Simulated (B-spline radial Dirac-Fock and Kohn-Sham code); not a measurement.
## Widths and yields of inner-shell holes in Es³⁺

System: the Es³⁺ ion in the configuration [Rn] 5f10, inside a Watson sphere of charge -3 and radius 1.6 Å (a model of the Madelung potential; inside it an electron's potential energy is raised by 27.0 eV).

The run's input, task.json:

```json
{"items": [{
  "Z": 99,
  "q": 3,
  "cfg": [[1, 0, 2], [2, 0, 2], [2, 1, 6], [3, 0, 2], [3, 1, 6], [3, 2, 10], [4, 0, 2], [4, 1, 6], [4, 2, 10], [4, 3, 14], [5, 0, 2], [5, 1, 6], [5, 2, 10], [5, 3, 10], [6, 0, 2], [6, 1, 6]],
  "A": 252,
  "rrms": 5.8505,
  "watson": [-3, 1.6],
  "do": ["binding", "quiet", "decay"],
  "holes": ["K", "L1", "L2", "L3", "M1", "M2", "M3", "M4", "M5", "N1", "N2", "N3", "N4", "N5", "N6", "N7"]
}]}
```

Run with: `python xray_run.py task.json out`

These are calculated numbers from an atomic code on a B-spline grid; the model is one-electron (LDA, Dirac) transition rates at Dirac-Fock energies.

Partial widths are in eV. Coster-Kronig decay leaves a hole in the same principal shell; its rates are the weakest part of the model, often 1.5 to 2.5 times too large and more for N holes. Holes without an open Auger channel, or with an unreliable SCF state, are not listed.

| hole | radiative | Auger | Coster-Kronig | total | fluorescence yield | lifetime (fs) |
| --- | --- | --- | --- | --- | --- | --- |
| 1s | 122 | 2.36 | 0 | 124 | 0.981 | 0.00531 |
| 2s | 3.60 | 2.35 | 11.4 | 17.3 | 0.207 | 0.0380 |
| 2p1/2 | 6.11 | 3.15 | 2.69 | 12.0 | 0.511 | 0.0550 |
| 2p3/2 | 5.04 | 4.99 | 0 | 10.0 | 0.503 | 0.0657 |
| 3s | 0.184 | 1.83 | 18.4 | 20.4 | 0.00902 | 0.0323 |
| 3p1/2 | 0.193 | 1.93 | 13.7 | 15.8 | 0.0122 | 0.0416 |
| 3p3/2 | 0.218 | 2.86 | 8.84 | 11.9 | 0.0183 | 0.0552 |
| 3d3/2 | 0.298 | 3.96 | 0.434 | 4.69 | 0.0635 | 0.140 |
| 3d5/2 | 0.273 | 4.27 | 0 | 4.54 | 0.0600 | 0.145 |
| 4s | 0.0124 | 0.582 | 15.2 | 15.8 | 0.000785 | 0.0418 |
| 4p1/2 | 0.0147 | 0.626 | 11.6 | 12.2 | 0.00121 | 0.0540 |
| 4p3/2 | 0.0100 | 0.723 | 9.05 | 9.78 | 0.00102 | 0.0673 |
| 4d3/2 | 0.00694 | 0.859 | 5.34 | 6.20 | 0.00112 | 0.106 |
| 4d5/2 | 0.00536 | 0.984 | 5.74 | 6.73 | 0.000796 | 0.0978 |
| 4f5/2 | 0.000240 | 0.706 | 0 | 0.706 | 0.000340 | 0.932 |
| 4f7/2 | 0.000213 | 0.794 | 0 | 0.795 | 0.000268 | 0.828 |
